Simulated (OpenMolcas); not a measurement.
**Pa4+: moving or changing the point charges**

Pa4+ among 2 point charges of -1 e arranged as a linear pair (D∞h), 2.42 Å from the ion.

```json
{
 "Program": "OpenMolcas",
 "Method": "CASSCF",
 "Basis": "ANO-RCC-VDZP [8s7p5d3f1g]",
 "Scalar Hamiltonian": "DKH2, point nucleus",
 "Active space": "1 electron in 7 orbitals (5f)",
 "State averaging": "2S+1 = 2 odd, 7 roots",
 "Spin-orbit coupling": "state interaction with AMFI integrals over the reference wave functions"
}
```

Runs around this geometry, states (labels by Λ). Energies in cm-1 above the lowest state or level, χT in cm3 K/mol.

```
R (Å)  Ground state  First state of that spin  First gap with spin-orbit (degeneracies)  Width of lowest J  χT at 300 K
 2.42            2Φ                   2Δ 1758                               1922 (2, 2)               3536        0.606
 2.64            2Φ                   2Δ 1413                               1531 (2, 2)               2718        0.622
  2.8            2Φ                   2Δ 1214                               1307 (2, 2)               2274        0.635
```

Taking the width of the lowest J multiplet as R^-n, n = -ln(2274 / 3536) / ln(2.8 / 2.42) = 3.0 between the shortest and longest distance.

Point charges carry no covalency, so the field is a model and not that of real ligands. No measured value stands beside these numbers.

Timing: 3 timed runs behind this took 1.9 to 2.3 s of wall time each, on one thread of Arm Neoverse V1 (where recorded). Launch command: `OMP_NUM_THREADS=1 MOLCAS_MEM=2252 MOLCAS_PROJECT=a pymolcas a.inp > a.log`. Some hosts were shared, so the times are rough.
